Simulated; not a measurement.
Pa67+, configuration [Ar] 3d6. Calculated with a radial shooting solver on a logarithmic mesh with Libxc functionals: Dirac Kohn-Sham, PBE, spin-unpolarised, spherical densities, finite nucleus; open shells fill j = l - 1/2 first; Fermi nuclear charge, rms radius 5.6995 fm.

Spin-orbit splittings of the eigenvalues, e(l+1/2) - e(l-1/2), with zeta = 2 splitting/(2l+1) and mean radii in bohr:

shell  occ.  splitting (eV)  zeta (eV)  <r> j=l-1/2  <r> j=l+1/2
2p        6            3659       2439      0.04639      0.05634
3p        6           917.3      611.5       0.1351       0.1511
3d        6           194.7      77.88       0.1293       0.1341
4p        0           340.5      227.0       0.2722       0.2940

The run behind this needed 0.08 s of wall time on one thread (processor not recorded).
